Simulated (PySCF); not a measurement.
B(Cl)(Me)2(OH2) (C₂H₈BClO), SMILES B(Cl)(C)C.O (of its parts, which are bonded in the computed structure), neutral, multiplicity 1. Atoms are numbered in the order given.

```xyz
13

B     -0.0982     0.2536     0.2751
Cl     0.9794    -0.5115    -1.0546
C      0.4870     0.0646     1.7402
H      0.8030    -0.9689     1.9621
H     -0.2295     0.3835     2.5150
H      1.3854     0.6926     1.8509
C     -0.7152     1.6548    -0.1490
H     -1.4614     2.0139     0.5787
H     -1.1790     1.6506    -1.1499
H      0.0907     2.4052    -0.1848
O     -1.4294    -0.8179     0.2212
H     -1.0519    -1.6989     0.3720
H     -1.7111    -0.8228    -0.7074
```

Geometry optimised at PBE0-D3(BJ)/def2-SVP. The structure was generated by enumeration; whether it is a known compound was not checked.

Calculation: PBE/def2-TZVP in PySCF.

ESP charges are fitted to the potential on shells at 1.4 to 2.0 van der Waals radii. Atomic charges (e):

```csv
atom,Mulliken,ESP fit,Löwdin
B1,-0.01,0.69,-1.23
Cl2,-0.24,-0.40,0.37
C3,-0.41,-0.66,-0.29
H4,0.10,0.12,0.13
H5,0.12,0.14,0.14
H6,0.13,0.15,0.15
C7,-0.40,-0.64,-0.29
H8,0.12,0.13,0.14
H9,0.10,0.11,0.13
H10,0.13,0.14,0.15
O11,-0.34,-0.54,0.18
H12,0.35,0.38,0.21
H13,0.35,0.38,0.21
```

Computed Mayer and Wiberg (Löwdin basis) orders of the bonds:
```csv
bond,Mayer,Wiberg
B1–Cl2,1.27,1.79
B1–C3,1.03,1.31
C3–H4,0.95,0.87
C3–H5,0.94,0.86
C3–H6,0.95,0.85
B1–C7,1.04,1.31
C7–H8,0.94,0.86
C7–H9,0.95,0.87
C7–H10,0.95,0.85
B1–O11,0.53,0.95
O11–H12,0.86,0.97
O11–H13,0.86,0.97
```
